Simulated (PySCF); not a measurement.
[(E)-2-silylethenyl]silane (C₂H₈Si₂), SMILES [SiH3]/C=C/[SiH3]. Atoms are numbered in the order given.

```xyz
12

Si     0.0351     2.3181     0.0000
C     -0.4434     0.5058     0.0000
C      0.4434    -0.5058     0.0000
Si    -0.0351    -2.3181     0.0000
H      1.5251     2.4284     0.0000
H     -0.5154     3.0092    -1.2073
H     -0.5154     3.0092     1.2073
H     -1.5159     0.2599     0.0000
H      1.5159    -0.2599     0.0000
H      0.5154    -3.0092     1.2073
H      0.5154    -3.0092    -1.2073
H     -1.5251    -2.4284     0.0000
```

Coordinates come from a PBE0-D3(BJ)/def2-SVP optimisation.

These are B3LYP/def2-TZVP run with PySCF values and carry that method's errors.

Atomic charges (e):

```json
[
 {"atom": "Si1", "meta-Löwdin": "0.51", "IAO": "0.65", "Mulliken": "___"},
 {"atom": "C2", "meta-Löwdin": "-0.32", "IAO": "-0.40", "Mulliken": "___"},
 {"atom": "C3", "meta-Löwdin": "-0.32", "IAO": "-0.40", "Mulliken": "___"},
 {"atom": "Si4", "meta-Löwdin": "0.51", "IAO": "0.65", "Mulliken": "___"},
 {"atom": "H5", "meta-Löwdin": "-0.10", "IAO": "-0.13", "Mulliken": "___"},
 {"atom": "H6", "meta-Löwdin": "-0.10", "IAO": "-0.13", "Mulliken": "___"},
 {"atom": "H7", "meta-Löwdin": "-0.10", "IAO": "-0.13", "Mulliken": "___"},
 {"atom": "H8", "meta-Löwdin": "0.11", "IAO": "0.14", "Mulliken": "___"},
 {"atom": "H9", "meta-Löwdin": "0.11", "IAO": "0.14", "Mulliken": "___"},
 {"atom": "H10", "meta-Löwdin": "-0.10", "IAO": "-0.13", "Mulliken": "___"},
 {"atom": "H11", "meta-Löwdin": "-0.10", "IAO": "-0.13", "Mulliken": "___"},
 {"atom": "H12", "meta-Löwdin": "-0.10", "IAO": "-0.13", "Mulliken": "___"}
]
```

Problem. Some entries are withheld; supply them. (The exact figures need the calculation; the answer reports its results.)

Solution. 
- Si1, Mulliken: 0.27
- C2, Mulliken: -0.22
- C3, Mulliken: -0.22
- Si4, Mulliken: 0.27
- H5, Mulliken: -0.06
- H6, Mulliken: -0.05
- H7, Mulliken: -0.05
- H8, Mulliken: 0.11
- H9, Mulliken: 0.11
- H10, Mulliken: -0.05
- H11, Mulliken: -0.05
- H12, Mulliken: -0.06

Problem. Give the Mayer and Wiberg (Löwdin basis) orders of the bonds. (The exact figures need the calculation; the answer reports its results.)

Solution. 
| bond | Mayer | Wiberg |
|---|---|---|
| Si1–C2 | 0.96 | 1.16 |
| C2–C3 | 1.87 | 2.11 |
| C3–Si4 | 0.96 | 1.16 |
| Si1–H5 | 0.95 | 0.95 |
| Si1–H6 | 0.94 | 0.95 |
| Si1–H7 | 0.94 | 0.95 |
| C2–H8 | 0.93 | 0.84 |
| C3–H9 | 0.93 | 0.84 |
| Si4–H10 | 0.94 | 0.95 |
| Si4–H11 | 0.94 | 0.95 |
| Si4–H12 | 0.95 | 0.95 |
